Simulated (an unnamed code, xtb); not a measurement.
Molecule: hydrogen fluoride with 1 H2O, sum formula H$_{3}$OF (charge 0, singlet). SMILES: F.O
Coordinates optimised at B3LYP-D3(BJ)/def2-TZVP (unnamed code):
```
O
H 1 0.9637
H 1 0.9637 2 106.39
H 1 1.6905 2 113.90 3 -126.31
F 4 0.9446 3 154.89 1 171.74
```

Harmonic wavenumbers from GFN2-xTB (xtb, at its own minimum), cm⁻¹: 243, 262, 361, 739, 786, 1498, 3217, 3620, 3622.

Task: Give the harmonic wavenumbers at B3LYP-D3(BJ)/def2-TZVP (unnamed code, finite differences of forces, unscaled).

Result: 237, 243, 271, 721, 861, 1618, 3640, 3783, 3883 cm⁻¹. Zero-point energy 21.8 kcal/mol.

Task: From these and the geometry, give the ideal-gas thermochemistry at 298.15 K and 1 atm (rigid rotor, harmonic oscillator).

Result: Point group Cs, rotational symmetry number 1. Rotational constants 330.3, 7.546, 7.45 GHz. S(trans) 36.84, S(rot) 20.39, S(vib) 5.65, S(elec, spin only) 0.00, S 62.9 cal/(mol K). H(298) - H(0) 3.39 kcal/mol; G - E(el) 6.5 kcal/mol.
